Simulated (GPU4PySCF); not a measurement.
Si(Ph)(OMe)3 (C9H14O3Si), SMILES O(C)[Si](c1ccccc1)(OC)OC. Atoms are numbered in the order given.

```xyz
27

C     -0.9132     1.1834     2.5193
O     -1.3532     1.2980     1.1764
Si    -0.9350     0.1878     0.0513
O     -1.5290    -1.2980     0.4136
C     -2.9181    -1.5218     0.5967
O     -1.5933     0.7883    -1.3192
C     -1.4043     0.1472    -2.5694
C      0.9001    -0.0292    -0.0817
C      1.5246    -1.2625     0.1150
C      2.9048    -1.3867     0.0076
C      3.6802    -0.2755    -0.2988
C      3.0750     0.9604    -0.4979
C      1.6960     1.0791    -0.3894
H      0.1805     1.1966     2.5791
H     -1.3081     2.0332     3.0785
H     -1.2771     0.2578     2.9791
H     -3.3087    -0.9172     1.4218
H     -3.0661    -2.5777     0.8291
H     -3.4794    -1.2748    -0.3104
H     -1.8284    -0.8631    -2.5654
H     -1.9110     0.7390    -3.3334
H     -0.3406     0.0783    -2.8219
H      0.9199    -2.1307     0.3543
H      3.3763    -2.3514     0.1629
H      4.7577    -0.3717    -0.3828
H      3.6788     1.8295    -0.7371
H      1.2298     2.0480    -0.5464
```

Coordinates come from a ωB97X-D3(BJ)/def2-TZVP optimisation. The isomer is the one that the SMILES or the coordinates give; other isomers of the formula were not compared. The values are those of a single conformer.

Calculation: SMD-M06-2X/6-31G* (GPU4PySCF).

Solvation free energies are E(SMD) − E(gas) at the gas-phase geometry, for 1 M in both phases. In vacuum the dipole moment is 1.40 D.

Problem. Estimate the solvation free energies in water, methanol, acetonitrile, dichloromethane. (An estimate is asked for; the answer gives what the named calculation found.)

Solution. 
```tsv
solvent	ΔG(solv) (kcal/mol)	its non-electrostatic (CDS) part	dipole (D)
water	-4.4	6.9	1.97
methanol	-8.6	2.4	1.95
acetonitrile	-7.8	-0.4	1.75
dichloromethane	-8.5	-1.9	1.71
```
